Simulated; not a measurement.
Reactions of `CBC[SiH2]O`.

Program: an electronic-structure code. Geometries: PBE0-D4/def2-TZVP. ΔE: electronic, gas phase. CCSD(T)/CBS is the MP2 limit (def2-TZVPP, def2-QZVPP) plus CCSD(T) − MP2 in def2-TZVPP, frozen cores. This one scheme is used for every species. Elements past krypton have def2 core potentials. For Ge, In outer-core shells are correlated without core-valence functions, which leaves a few kJ/mol of doubt a bond. Scalar relativity is left out up to krypton. One conformer a species, not always the lowest. Close contacts that the SMILES don't draw, and that count in the energies: S···B 2.15 Å in `CBCS`.

Task: Order these by ΔE at CCSD(T)/CBS, lowest first. (Best estimate.)
A. `CBC[SiH2]O` + `[F][GeH2][SH]` → `O[SiH2][GeH2][F]` + `CBCS`
B. `CBC[SiH2]O` + `CC(O)=S` → `CC(=S)O[SiH2]O` + `CBC`
C. `CBC[SiH2]O` + `CCCCF` → `CBCCF` + `CCC[SiH2]O`
D. `CBC[SiH2]O` + `[SH][InH2]` → `C[BH][InH2]` + `O[SiH2]CS`
E. `CBC[SiH2]O` + `COCF` → `O[SiH2]OCF` + `CBCC`
F. `CBC[SiH2]O` + `[NH2][GeH2][OH]` → `O[SiH2][NH][GeH2][OH]` + `CBC`
G. `CBC[SiH2]O` → `BCC(O)[SiH3]`
H. `CBC[SiH2]O` + `[SiH3]N[SiH3]` → `CBN([SiH3])[SiH3]` + `C[SiH2]O`

Result: E (-120.1 kJ/mol), H (-98.1 kJ/mol), F (-70.6 kJ/mol), B (-58.6 kJ/mol), C (+32.0 kJ/mol), A (+101.9 kJ/mol), D (+192.1 kJ/mol), G (+269.3 kJ/mol).

Largest T1 diagnostic: 0.017, for `CC(O)=S`.

Wall-clock times of runs on species here: PBE0-D4/def2-TZVP vibrational analysis (15 runs), 27 s to 3.7 min each. They ran on 2 to 4 threads of various AMD EPYC and Arm Neoverse processors (where recorded), plus one NVIDIA H100 GPU for one of the runs. Some shared hosts and GPUs; development build.
